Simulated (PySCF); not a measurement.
# Atomic charges by several schemes

Species: C₃H₁₀Ge.
Z-matrix (Å and degrees, PBE0-D3(BJ)/def2-TZVP geometry), rows numbered from 1:
```
C 
Ge  1  1.9567
C   2  1.9567  1  109.86
C   2  1.9562  1  109.90  3  -121.05
H   1  1.0911  2  110.73  3   -60.02
H   1  1.0918  2  110.15  3    59.88
H   1  1.0912  2  110.68  3   179.72
H   2  1.5477  1  109.05  3   119.41
H   3  1.0911  2  110.76  1   179.84
H   3  1.0918  2  110.25  1   -60.14
H   3  1.0913  2  110.56  1    59.71
H   4  1.0920  2  110.16  1    60.43
H   4  1.0912  2  110.85  1   -59.47
H   4  1.0913  2  110.72  1  -179.76
```

Density: PBE0/pcSseg-2 (PySCF); schemes: Mulliken, IAO, Hirshfeld and ESP-fitted. Isolated species at its PBE0-D3(BJ)/def2-TZVP geometry, gas phase. The calculation is non-relativistic, for germanium too.

Question: Do the Mulliken, IAO, Hirshfeld and ESP-fitted schemes agree on where the charge is lowest?

Answer: All schemes pick atoms of one kind: Mulliken C1, C3 and C4 (-0.157); IAO C1, C3 and C4 (-0.702); Hirshfeld C1, C3 and C4 (-0.220); ESP-fitted C1 (-0.753).

Question: At which atom do the 4 schemes differ most?

Answer: At Ge2: from +0.230 (Mulliken) to +0.931 e (ESP-fitted), 0.701 e apart.

Question: What partial charge does each atom carry?

Answer: In e:

| atom | environment | Mulliken | IAO | Hirshfeld | ESP-fitted |
| --- | --- | --- | --- | --- | --- |
| C1 | sp3 carbon bound to germanium | -0.157 | -0.702 | -0.220 | -0.753 |
| Ge2 | germanium bonded to 3 C and H | +0.230 | +0.829 | +0.386 | +0.931 |
| C3 | sp3 carbon bound to germanium | -0.157 | -0.702 | -0.220 | -0.733 |
| C4 | sp3 carbon bound to germanium | -0.157 | -0.702 | -0.220 | -0.725 |
| H5 | methyl hydrogen | +0.040 | +0.156 | +0.041 | +0.168 |
| H6 | methyl hydrogen | +0.035 | +0.152 | +0.040 | +0.178 |
| H7 | methyl hydrogen | +0.040 | +0.156 | +0.041 | +0.168 |
| H8 | Ge–H hydrogen | -0.100 | -0.118 | -0.089 | -0.221 |
| H9 | methyl hydrogen | +0.040 | +0.156 | +0.041 | +0.162 |
| H10 | methyl hydrogen | +0.035 | +0.152 | +0.040 | +0.173 |
| H11 | methyl hydrogen | +0.040 | +0.156 | +0.041 | +0.162 |
| H12 | methyl hydrogen | +0.035 | +0.152 | +0.040 | +0.171 |
| H13 | methyl hydrogen | +0.040 | +0.156 | +0.041 | +0.160 |
| H14 | methyl hydrogen | +0.040 | +0.156 | +0.041 | +0.160 |

Mean size of the charges over all atoms: ESP-fitted 0.347 e, IAO 0.318 e, Hirshfeld 0.107 e, Mulliken 0.082 e. Each set sums to the total charge, 0, to within 0.001 e. The IAO scheme counts the electrons in orthogonalised intrinsic atomic orbitals, a minimal basis polarised so that it spans the occupied orbitals exactly. The ESP scheme is a least-squares fit of atom-centred charges to the potential on four shells outside the van der Waals surface, with the total charge fixed.

Question: Sum the charges by element, for elements with more than one atom.

Answer: 
```
element  atoms  Mulliken     IAO  Hirshfeld  ESP-fitted
      C      3    -0.471  -2.105     -0.661      -2.211
      H     10    +0.242  +1.275     +0.276      +1.280
```

Question: How many electrons does the Hirshfeld scheme count on C3?

Answer: Z − q = 6 − (-0.220) = 6.220.

Time and hardware: the PBE0/pcSseg-2 NMR shielding run behind this (14 atoms in its input) took 81 s on one thread of Intel Xeon Platinum 8488C, with a peak memory of 1.3 GiB. The host was shared with other jobs.
